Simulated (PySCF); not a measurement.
A PySCF script (with the pyscf-properties extension) for the NMR shieldings of SMILES COC(=O)C=[Se], C3H4O2Se, on a GFN2-xTB geometry:

```python
import basis_set_exchange as bse
import numpy as np
from pyscf import gto, dft
from pyscf.prop import nmr

atoms = """
C    -1.668023    0.166458   -0.032077
O    -0.300082    0.410701   -0.312444
C     0.609613   -0.378498    0.262373
O     0.360291   -1.291011    1.011842
C     1.972459    0.011711   -0.130831
Se    2.301273    1.332534   -1.228766
H    -2.136733   -0.281285   -0.910106
H    -1.760012   -0.509385    0.820583
H    -2.135119    1.125648    0.187069
H     2.765216   -0.582219    0.309830
"""
names = dict.fromkeys(["C", "O", "Se", "H"], "pcSseg-1")
basis = {el: gto.basis.parse(bse.get_basis(n, elements=[el], fmt="nwchem")) for el, n in names.items()}
mol = gto.M(atom=atoms, basis=basis, charge=0, verbose=0)
mf = dft.RKS(mol, xc="PBE0")
mf.grids.level = 2
mf.grids.alignment = dft.numint.BLKSIZE   # the property module wants whole blocks of grid points
mf.conv_tol = 1e-9
mf.kernel()

calc = nmr.RKS(mf)   # GIAO
C = mf.mo_coeff
Co = C[:, mf.mo_occ > 0]
resp = mf.gen_response(singlet=True, hermi=2)
def vind(x):   # induced exchange potential for any number of trial vectors
    d = np.einsum("pi,xij,qj->xpq", C, 2 * x.reshape(-1, C.shape[1], Co.shape[1]), Co, optimize=True)
    return np.einsum("xpq,pi,qj->xij", resp(d - d.transpose(0, 2, 1)), C, Co, optimize=True).ravel()
mo1, _ = nmr.rhf.solve_mo1(calc, with_cphf=vind)
sigma = calc.kernel(mo1)
for i, s in enumerate(sigma):   # ppm
    print("%2d %-2s %9.2f" % (i, mol.atom_pure_symbol(i), np.trace(s) / 3))
```

Task: What does it print?

Result: 
```
 0 C     135.21
 1 O     155.29
 2 C      37.04
 3 O     -23.57
 4 C    -102.65
 5 Se  -2740.56
 6 H      28.18
 7 H      26.46
 8 H      28.07
 9 H      18.78
```

These numbers come from an equivalent density-fitted implementation of the same equations, which agrees with the script to about 0.01 ppm for H and up to a few tenths of a ppm for heavy atoms, so last digits may differ.

Relativistic effects, spin–orbit coupling among them, are left out; they matter for Se and for the light atoms bonded to it.

Size and cost of the density-fitted run: 146 basis functions, 12 s wall time on 1 thread of an Arm Neoverse V2, shared host.
